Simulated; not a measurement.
The numbers below are computed, except where a source is named.
Mc, 115 electrons, occupied as [Rn] 5f14 6d10 7s2 7p2.5 7d0.5 (fractional occupations, a model configuration).

Code: a radial shooting solver on a logarithmic mesh with Libxc functionals. Model: Dirac Kohn-Sham, BLYP, spin-unpolarised, spherical densities, finite nucleus; open shells fill j = l - 1/2 first; Fermi nuclear charge, rms radius 6.1 fm (estimated from 0.836 A^(1/3) + 0.57 fm).

Energy parts (hartree):
part                        energy
total                  -50981.8393
kinetic                 75165.8632
electron-nucleus      -143376.6363
Hartree                 17973.9822
exchange-correlation     -745.0484

Orbitals (lengths in bohr, moments of r in powers of bohr; <r^-3> diverges for s and p1/2; r(max) is where P^2 peaks):
orbital,occ.,eigenvalue (hartree),r(max),<r^-3>,<r^4>,<r>,small-component weight
1s1/2,2,-7566.939,0.004891,-,5.249e-08,0.009320,2.20e-01
2s1/2,2,-1558.275,0.03282,-,6.153e-06,0.03817,5.49e-02
2p1/2,2,-1523.717,0.02088,-,3.119e-06,0.02927,5.58e-02
2p3/2,4,-1058.803,0.03349,82260,0.00001038,0.04324,4.11e-02
3s1/2,2,-420.2752,0.09505,-,0.0002238,0.1017,1.93e-02
3p1/2,2,-402.2449,0.08598,-,0.0001777,0.09356,1.95e-02
3p3/2,4,-289.3131,0.1103,22660,0.0004215,0.1185,1.51e-02
3d3/2,4,-259.9892,0.08314,4115,0.0002518,0.1008,1.50e-02
3d5/2,6,-241.3960,0.08898,2668,0.0003113,0.1074,1.41e-02
4s1/2,2,-121.7794,0.2108,-,0.004190,0.2183,7.58e-03
4p1/2,2,-112.6899,0.2046,-,0.003982,0.2133,7.54e-03
4p3/2,4,-80.22998,0.2489,6731,0.008323,0.2584,5.85e-03
4d3/2,4,-65.87868,0.2348,1202,0.007797,0.2494,5.61e-03
4d5/2,6,-60.80115,0.2460,749.4,0.009258,0.2611,5.28e-03
4f5/2,6,-42.00629,0.2002,205.7,0.007404,0.2401,4.92e-03
4f7/2,8,-40.49916,0.2049,185.2,0.008017,0.2455,4.78e-03
5s1/2,2,-32.55252,0.4187,-,0.05948,0.4300,2.92e-03
5p1/2,2,-28.39130,0.4209,-,0.06389,0.4352,2.82e-03
5p3/2,4,-18.91103,0.5030,1960,0.1316,0.5223,2.13e-03
5d3/2,4,-12.79672,0.5175,319.3,0.1694,0.5488,1.88e-03
5d5/2,6,-11.48186,0.5399,194.8,0.2025,0.5740,1.75e-03
6s1/2,2,-6.40910,0.8204,-,0.9655,0.8650,9.10e-04
6p1/2,2,-4.84235,0.8552,-,1.239,0.9147,8.15e-04
5f5/2,6,-4.20604,0.5727,41.14,0.3890,0.6503,1.32e-03
5f7/2,8,-3.91433,0.5846,36.40,0.4282,0.6656,1.27e-03
6p3/2,4,-2.73053,1.044,408.9,3.014,1.137,5.40e-04
6d3/2,4,-0.90095,1.218,45.55,8.692,1.425,3.42e-04
6d5/2,6,-0.72104,1.290,25.87,11.91,1.530,2.97e-04
7s1/2,2,-0.68599,1.825,-,35.91,2.082,1.60e-04
7p1/2,2,-0.34043,2.103,-,87.02,2.527,1.04e-04
7p3/2,0.5,-0.15422,2.906,28.74,387.0,3.607,4.64e-05
7d3/2,0.5,-0.01232,12.14,0.1015,90870,13.88,1.73e-06
7d5/2,0,-0.01193,12.48,0.05923,100000,14.34,1.55e-06

The highest occupied level is 7d3/2 at -0.335 eV. Summed over all electrons, <r^2> = 195.6 bohr^2, which gives a Langevin (diamagnetic) susceptibility term of -155 x 10^-6 cm^3/mol. The density falls to 0.001 e/bohr^3 at r = 4.45 bohr. The electron density at the nucleus is 4.611e+07 e/bohr^3.

The calculation behind this needed 0.23 s on one thread (processor not recorded).
